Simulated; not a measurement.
The numbers below are computed, except where a source is named.
These are the eigenvalues of the occupied orbitals of an atom or ion with whole-number occupations (hartree). Code: a radial shooting solver on a logarithmic mesh with Libxc functionals. Model: scalar-relativistic Kohn-Sham, BLYP, spin-polarised, spherical densities, finite nucleus; Fermi nuclear charge, rms radius of each element as measured or else 0.836 A^(1/3) + 0.57 fm.

orbital  eigenvalue
1s up     -3531.895
1s down   -3531.894
2s up     -647.6472
2s down   -647.6206
2p up     -552.4154
2p down   -552.3932
3s up     -164.6096
3s down   -164.5985
3p up     -137.5763
3p down   -137.5641
3d up     -111.2176
3d down   -111.1978
4s up     -45.34507
4s down   -45.31944
4p up     -36.47297
4p down   -36.44862
4d up     -26.58314
4d down   -26.55442
4f up     -15.75795
4f down   -15.72391
5s up     -15.14272
5s down   -14.99668
5p up     -12.43103
5p down   -12.26320
5d up      -9.26482

Which element is it, and in what charge state? The configuration may be excited. Open shells, if any, are filled with parallel spins first.

Answer. Z = 85, astatine, charge +13: At13+ in [Xe] 4f14 5d4. The list shows which subshells hold electrons but not how many an open one holds; the 1s level, -3531.9 hartree, gives Z - s = 84.0 by -(Z - s)^2/2, which with screening and relativity narrows Z to a few neighbours, and the depths of the outer levels then fix element, charge and occupations together.

The run behind this took 0.21 s of wall time on one thread (processor not recorded).
